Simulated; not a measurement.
PBE against PBE0 for [Ge(OH)4]+, multiplicity 2. Each level is taken at its own relaxed geometries (where no basis is named, def2-TZVP; DFT functionals carry a dispersion term only where D3 is named).

The structure compared is the lowest at PBE0 among those that both levels reach and that pass the checks made (modes over 15 cm⁻¹, clear bonding, no singlet with degenerate open orbitals and, where defined, T1 under 0.022 for singlets or 0.03 for open shells and <S²> within 0.1 of the pure value). Its geometry at PBE0:

```xyz
9

O      1.4205    -0.2123    -1.0867
Ge     0.1308     0.1405    -0.0248
O     -0.1445     1.5853     0.8425
O     -1.4410    -0.4706    -0.6897
O     -0.2124    -1.3094     1.0076
H      1.8827     0.5162    -1.5192
H      0.6039     2.1617     1.0396
H     -2.2337    -0.2396    -0.1697
H     -0.0064    -2.1717     0.6003
```
Charge +1, spin multiplicity 2.

```json
[
 {"quantity": "four-coordinate with largest angles of 119° and 119° (C1) above four-coordinate with largest angles of 128° and 111° (C2) [sorted bond angles differing by up to 8°; H–O–Ge–O torsions 6/19/24/33/69/77° against 24/29/79°] (kcal/mol)", "PBE": "0.4", "PBE0": "0.4", "PBE − PBE0": "+0.1"},
 {"quantity": "shortest O–Ge bond (Å)", "PBE": "1.736", "PBE0": "1.707", "PBE − PBE0": "+0.028"},
 {"quantity": "longest O–Ge bond (Å)", "PBE": "1.839", "PBE0": "1.813", "PBE − PBE0": "+0.026"},
 {"quantity": "mean O–H bond (Å)", "PBE": "0.983", "PBE0": "0.970", "PBE − PBE0": "+0.012"},
 {"quantity": "highest mode (cm⁻¹)", "PBE": "3676", "PBE0": "3846", "PBE − PBE0": "-169"},
 {"quantity": "harmonic zero-point energy (kcal/mol)", "PBE": "32.63", "PBE0": "34.22", "PBE − PBE0": "-1.59"}
]
```

From some starts the two end differently, for example:
- ligands placed rigidly round Ge2: trigonal monopyramidal: PBE gives same bonds, four-coordinate with largest angles of 116° and 114° (Cs minimum); PBE0 gives same bonds, four-coordinate with largest angles of 119° and 119° (C1 minimum, +0.4 kcal/mol above the structure compared).
- ligands placed rigidly round Ge2: square pyramidal cap: PBE gives same bonds, four-coordinate with largest angles of 129° and 111° (C2 minimum); PBE0 gives same bonds, four-coordinate with largest angles of 119° and 119° (Cs minimum, +5.8 kcal/mol above the structure compared). PBE0 reaches the first structure from another start.

Energy differences are electronic, without zero-point terms. The ab initio and DFT runs are unrestricted. Only some starts were tried; other isomers or loose complexes may lie lower. Modes are matched by rank, not by symmetry. 

PBE0 is itself an approximate functional, so these are differences between two approximations. Differences are taken before rounding.
Like structures have the same bonds, angles within 12° and torsions within 30°; open shells and d-metal species must also agree within 0.045 Å and 12 % in the top mode, and such a diatomic may not be both longer by over 0.015 Å and stiffer by over 3 % at one level, to screen out the grossest mismatches of electronic state.
Bonds are judged by distance (1.2 times the sum of covalent radii, 1.32 for bridging hydrogen, 1.5 where pieces are held stiffly; atoms across a flat four-ring of two O, N, S or halogen bridges, and doubly bridged s-block atoms, are not joined).
